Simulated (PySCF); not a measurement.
Species: C6H4F3N.
Atom-mapped SMILES: `[N:1]#[C:2][C:3]([F:4])=[C:5]1[CH2:6][C:7]([F:8])([F:9])[CH2:10]1` (hydrogens: H11, H12 on C6; H13, H14 on C10)

A PySCF run (density fitting, gas phase, GFN2-xTB geometry) gave HOMO -7.61 eV, LUMO -1.58 eV, dipole 1.94 D and E = -581.870 Eh.

Question: Which of these levels was it?
A. PBE0/pcSseg-1
B. B97-2/3-21G
C. wB97X-D/def2-SVPD
D. PBE/cc-pVDZ
E. PBE0/def2-SVPD

Answer: B. It is B97-2/3-21G. All candidates on this geometry:

```json
{"level and settings": "PBE/cc-pVDZ", "kind": "GGA", "basis functions": "160", "SCF cycles": "17", "E (Eh)": "-584.6536", "HOMO (eV)": "-6.63", "LUMO (eV)": "-2.47", "dipole (D)": "2.21"}
{"level and settings": "B97-2/3-21G", "kind": "global hybrid", "basis functions": "98", "SCF cycles": "14", "E (Eh)": "-581.8702", "HOMO (eV)": "-7.61", "LUMO (eV)": "-1.58", "dipole (D)": "1.94"}
{"level and settings": "PBE0/def2-SVPD", "kind": "global hybrid", "basis functions": "241", "SCF cycles": "15", "E (Eh)": "-584.2366", "HOMO (eV)": "-8.23", "LUMO (eV)": "-1.98", "dipole (D)": "2.23"}
{"level and settings": "PBE0/pcSseg-1", "kind": "global hybrid", "basis functions": "190", "SCF cycles": "15", "E (Eh)": "-584.5848", "HOMO (eV)": "-8.17", "LUMO (eV)": "-1.91", "dipole (D)": "2.21"}
{"level and settings": "wB97X-D/def2-SVPD", "kind": "range-separated hybrid", "basis functions": "241", "SCF cycles": "14", "E (Eh)": "-584.6629", "HOMO (eV)": "-10.04", "LUMO (eV)": "-0.22", "dipole (D)": "2.24"}
```

The nearest other candidate, by the summed differences of HOMO and LUMO, is PBE0/pcSseg-1: its HOMO differs by -0.56 eV and its LUMO by -0.33 eV. wB97X-D ran without the empirical dispersion term, which would shift the total energy alone. Cycle counts include a coarse-grid stage where the run had one.

Wall-clock times with 14 atoms in the input: B97-2/3-21G indirect spin-spin coupling, 16 s; PBE/cc-pVDZ indirect spin-spin coupling, 36 s; PBE0/pcSseg-1 NMR shielding, 38 s; wB97X-D/def2-SVPD NMR shielding, 58 s; TDDFT PBE0/def2-SVPD, 62 s. They ran on one thread of Intel Xeon Platinum 8488C. The times give a sense of scale, and aren't a controlled comparison. The hosts were shared with other jobs.
